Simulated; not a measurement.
Reactions of C7H8Cl2Si, SMILES `C[Si](Cl)(Cl)c1ccccc1`.

Gas-phase electronic energies from the program, PBE0-D4/def2-TZVP geometries. CBS: MP2 limit from def2 TZ/QZ plus the TZ coupled-cluster correction, frozen cores. This one scheme is used for every species. Functionals use def2-TZVPP. B3LYP here is the variant with VWN-RPA as its local correlation; programs differ in this. Each species was taken in one conformer, which may not be the lowest.

```tsv
reaction	PBE-D4 (kJ/mol)	B3LYP-D4 (kJ/mol)	ωB97M-V (kJ/mol)	ωB97X-V (kJ/mol)	CCSD(T)/CBS(def2) (kJ/mol)
`C[Si](Cl)(Cl)c1ccccc1` + `C#N` → `C[Si](Cl)(Cl)C#N` + `c1ccccc1`	-24	-24	-26	-26	-23
`C[Si](Cl)(Cl)c1ccccc1` + `CON` → `C[Si](N)(Cl)Cl` + `COc1ccccc1`	-218	-223	-228	-225	-227
`C[Si](Cl)(Cl)c1ccccc1` + CH₃SH → `CSc1ccccc1` + `C[SiH](Cl)Cl`	32	40	42	39	41
`C[Si](Cl)(Cl)c1ccccc1` + `c1ccccc1` → `Cl[Si](Cl)(c1ccccc1)c1ccccc1` + CH₄	-9	-11	-4	-4	-8
`C[Si](Cl)(Cl)c1ccccc1` + `NN` → `NNc1ccccc1` + `C[SiH](Cl)Cl`	24	33	33	29	41
```

Largest T1 diagnostic: 0.014, for `C#N`.

Wall times of runs on species here: PBE0-D4/def2-TZVP vibrational analysis (10 runs), 1.7 s to 10 min each. They ran on 2 to 4 threads of various AMD EPYC, Arm Neoverse and Intel Xeon processors (where recorded), plus one NVIDIA H100 GPU for 2 of the runs. Some shared hosts and GPUs; development build.
